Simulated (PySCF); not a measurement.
Two species compared at the same levels of theory.

First species: C₃H₇FO₂.
Structure used (GFN2-xTB), in Å, numbered top down from 1:
```
atom  x, y, z in Å
C1     1.977    0.738    0.179
O2     1.201    0.272   -0.910
C3     0.082   -0.410   -0.535
F4    -0.452   -0.932   -1.682
O5    -0.821    0.417    0.076
C6    -1.991   -0.229    0.542
H7     2.306   -0.100    0.804
H8     1.411    1.448    0.786
H9     2.838    1.230   -0.265
H10    0.317   -1.295    0.110
H11   -1.736   -1.040    1.233
H12   -2.565    0.535    1.059
H13   -2.572   -0.632   -0.292
```

Second species: C6H13NSi2.
SMILES: `C=C[SiH2]CN([SiH3])C1=CC1`

Levels: PBE0/pcSseg-1 for dipole moment, HOMO energy, LUMO energy and HOMO–LUMO gap; GFN2-xTB for rotational constant A and rotational constant C. Geometries: GFN2-xTB. All species are isolated and taken at one optimised geometry, non-relativistic unless stated; the electronic structure was computed with PySCF and density fitting.

Dipoles, sizes and rotational constants follow the conformer. The torsions of the flexible species, by atom-mapped SMILES:
- `[CH3:1][O:2][CH:3]([F:4])[O:5][CH3:6]`: C1–O2–C3–F4 -172°, O2–C3–O5–C6 -178°
- `[CH2:1]=[CH:2][SiH2:3][CH2:4][N:5]([SiH3:6])[C:7]1=[CH:8][CH2:9]1`: C1–C2–Si3–C4 119°, C2–Si3–C4–N5 172°, Si3–C4–N5–Si6 95°, C4–N5–C7–C8 -5°

Values for the first species:

```
Dipole moment         : 3.00 D
HOMO energy           : -8.23 eV
LUMO energy           : 1.52 eV
HOMO–LUMO gap         : 9.75 eV
Rotational constant A : 5.768 GHz
Rotational constant C : 1.994 GHz
```

Task: Estimate the same properties for the second species, and the change in each.

Result: 
```
             property      first     second  second less first
        dipole moment     3.00 D     1.90 D            -1.10 D
          HOMO energy   -8.23 eV   -5.66 eV           +2.57 eV
          LUMO energy    1.52 eV   -0.42 eV           -1.94 eV
        HOMO–LUMO gap    9.75 eV    5.24 eV           -4.51 eV
rotational constant A  5.768 GHz  1.894 GHz         -3.874 GHz
rotational constant C  1.994 GHz  0.495 GHz         -1.499 GHz
```

On the first: A dipole of 3.00 D is allowed in C1, and pure rotational transitions are dipole-allowed. The dipole matches unit charges of opposite sign 0.63 Å apart (1 e·Å = 4.8032 D).

On the second: In atomic units the dipole is 0.75 e·bohr (1 au = 2.5417 D).

Timing: of two timed runs behind this (PBE0/pcSseg-1 NMR shielding; inputs of 13 to 22 atoms), the shorter took 16 s of wall time and the longer 75 s, on one thread of Intel Xeon Platinum 8259CL (where recorded). Some hosts were shared with other jobs.
